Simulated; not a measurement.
All-electron atom: B V in 1s1 (the NIST ground configuration).

All-electron calculation, non-relativistic Kohn-Sham, SOGGA, spin-polarised, spherical densities, point nucleus; open shells are filled with parallel spins first. Program: a radial shooting solver on a logarithmic mesh with Libxc functionals.

Energy parts (hartree):
total: -12.40450
kinetic: 12.39823
electron-nucleus: -24.89743
Hartree: 1.55233
exchange-correlation: -1.45763

Orbitals (lengths in bohr, moments of r in powers of bohr; <r^-3> diverges for s and p1/2):
orbital	occ.	eigenvalue (hartree)	<r^2>	<1/r>	<r^-3>
1s up	1	-11.27926	0.1224	4.979	-

The highest occupied level is 1s up at -306.92 eV. Virial ratio -V/T = 2.00051. For comparison, the ionisation energy in NIST's Atomic Spectra Database is 340.23 eV (theoretical). In exact Kohn-Sham theory the highest level is minus the ionisation energy, but local and semilocal functionals leave it too shallow, through self-interaction and a potential that decays too fast; potentials with the right tail come closer. Spin moment in Bohr magnetons: 1.

The run behind this needed 0.04 s on one thread (processor not recorded).
